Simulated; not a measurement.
A structure relaxed at PBE-D4/def2-SVP, charge 0, singlet:

Cartesian coordinates in Å:
```
Si 1.1845 -1.3199 1.1292
H 1.3711 -2.6277 0.3971
H 2.5113 -0.5990 1.1017
C 0.6779 -1.6574 2.9208
H -0.2856 -2.2054 2.9629
H 0.5571 -0.7092 3.4836
H 1.4409 -2.2691 3.4435
C -0.1178 -0.2744 0.2270
C 0.2123 0.0290 -1.2434
C -0.8640 0.8324 -1.9920
C -1.0824 2.2507 -1.4612
H -1.0926 -0.8089 0.2977
H -0.2486 0.6668 0.8059
H 1.1794 0.5788 -1.3003
H 0.3826 -0.9278 -1.7842
H -0.5840 0.8837 -3.0669
H -1.8239 0.2692 -1.9576
H -1.8402 2.7957 -2.0596
H -1.4352 2.2509 -0.4092
H -0.1426 2.8418 -1.4949
```

**Question.** Give its formula, name or SMILES.

**Answer.** SiH2Me(nBu) (C5H14Si).

**Question.** Summarise the bond lengths by kind (pairs closer than 1.2 times the sum of covalent radii, bridged metal pairs left out).

**Answer.** 3 × C–C 1.53 to 1.54 Å; 2 × C–Si 1.89 to 1.90 Å; 12 × C–H 1.11 Å; 2 × H–Si 1.51 Å.

The PBE-D4/def2-SVP relaxation behind this (20 atoms in its input) took 19 s (wall time) on 4 threads of Intel Xeon at 2.5 GHz. The host was shared, so the time is rough. The program was a development build.
